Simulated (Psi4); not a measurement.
Input for Psi4:
```
memory 2 GB

molecule mol {
1 2
C     1.201570   -0.255639    0.050208
N    -0.073613    0.195773    0.078063
C    -1.277800    0.163281   -0.102305
H     1.820848    0.425783   -0.546726
H     1.598021   -0.303580    1.072312
H     1.292168   -1.265550   -0.392280
H    -1.824553   -0.676182   -0.555725
H    -1.913813    1.003263    0.188565
}

set {
  basis 6-31g*
  reference uks
}

energy('wb97m-v')
print_variables()
```

Problem. Give the nuclear repulsion energy at the level WB97M-V/6-31G* (Psi4).

Solution. 72.9094 Eh

Problem. What is the computed <S^2> (WB97M-V/6-31G*)?

Solution. 0.759

Problem. Predict the number of basis functions from WB97M-V/6-31G*.

Solution. 55

Problem. What total energy does WB97M-V/6-31G* give?

Solution. -133.534249 Ha

These values belong to the state on which the SCF converged, which isn't shown to be the lowest.
